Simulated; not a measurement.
Q: Valence configurations of the actinium ion Ac2+ (all share [Rn]). Calculated with a radial shooting solver on a logarithmic mesh with Libxc functionals: scalar-relativistic Kohn-Sham, PBE, spin-polarised, spherical densities, point nucleus; open shells are filled with parallel spins first (spin-orbit coupling, left out, can overturn this in heavy ions). Order these by energy: 7p1; 7s1; 5f1; 6d1.

A: From the lowest, in eV above it: 7s1 0.000; 6d1 0.460; 5f1 2.341; 7p1 4.460. NIST lists [Rn] 7s1 as the ground configuration; this level of theory agrees among the configurations tried. The energies are those of spherical high-spin densities, not of single terms.

Time and hardware: 4 timed runs behind this took 0.46 to 0.47 s of wall time each, on one thread (processor not recorded).
